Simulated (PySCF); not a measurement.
(HZn-mu-OH)2: computed shieldings and shifts

(HZn-mu-OH)2, H4O2Zn2, point group C2v.

Geometry (Å), atoms numbered from 1 in this order:
```xyz
8

Zn   -0.5914    1.2727    0.4320
H    -1.2007    2.6071    0.9134
O     0.6301    0.5896   -0.9064
Zn    0.6215   -1.2942   -0.4525
H     1.2890   -2.6147   -0.8964
O    -0.6430   -0.6190    0.8482
H     1.1579    1.0590   -1.5538
H    -1.1252   -1.0862    1.5317
```

GIAO calculations in PySCF 2.14 on the PBE0-D3(BJ)/def2-SVP structure: isolated species, non-relativistic, equivalent atoms averaged; basis pcSseg-1 (pcSseg-2 on Zn).

**Question.** Give the isotropic shieldings (ppm) with B3LYP, PBE, PBE0.

**Answer.** 
| atoms | environment | B3LYP | PBE | PBE0 |
| --- | --- | --- | --- | --- |
| Zn1/Zn4 | Zn bonded to 2 O, H | 1658 | 1608 | 1680 |
| O3/O6 | oxygen bonded to 2 Zn, H | 319.2 | 308.9 | 324.1 |
| H2/H5 | hydrogen on a Zn bonded to 2 O | 27.25 | 26.90 | 27.17 |
| H7/H8 | hydrogen on an oxygen bonded to 2 Zn | 30.21 | 29.88 | 30.15 |
| HOMO–LUMO gap (eV) | – | 7.22 | 5.56 | 7.76 |

**Question.** And the chemical shifts, against references computed in the same way?

**Answer.** 
```json
{"atoms": "O3/O6", "nucleus, reference": "17O, H2O", "B3LYP": "14.8", "PBE": "25.7", "PBE0": "10.5"}
{"atoms": "H2/H5", "nucleus, reference": "1H, TMS", "B3LYP": "4.14", "PBE": "4.30", "PBE0": "4.09"}
{"atoms": "H7/H8", "nucleus, reference": "1H, TMS", "B3LYP": "1.17", "PBE": "1.32", "PBE0": "1.12"}
```

**Question.** Which part of the shielding of Zn1/Zn4 depends on the functional?

**Answer.** Diamagnetic: B3LYP 2521, PBE 2522, PBE0 2522 ppm; paramagnetic: B3LYP -863, PBE -913, PBE0 -842 ppm. The diamagnetic part, set mainly by inner electrons, hardly moves; the paramagnetic part goes with low-lying magnetically allowed excitations and carries the spread.

**Question.** What couplings does PBE/pcJ-1 (pcSseg-1 on Zn) give?

**Answer.** 1J(O3,H7) = -86.9, 2J(O3,O6) = 32.2, 2J(H2,O3) = -18.8, 3J(O3,H8) = -15.1 Hz (averaged over equivalent pairs; isotopes 17O, 1H).

Experimental scales use liquid or dissolved standards, which lie at an offset from isolated H2O (liquid H2O: subtract about 36 ppm).

Wall time of the runs with 8 atoms in the input: B3LYP/pcSseg-1 Zn:pcSseg-2 NMR shielding, 49 s; PBE/pcJ-1 Zn:pcSseg-1 indirect spin-spin coupling, 55 s; PBE0/pcSseg-1 Zn:pcSseg-2 NMR shielding, 67 s; PBE/pcSseg-1 Zn:pcSseg-2 NMR shielding, 72 s. They ran on one thread of Intel Xeon at 2.5 GHz. Each time covers all that its run computed. The hosts were shared with other jobs, which can slow a run.
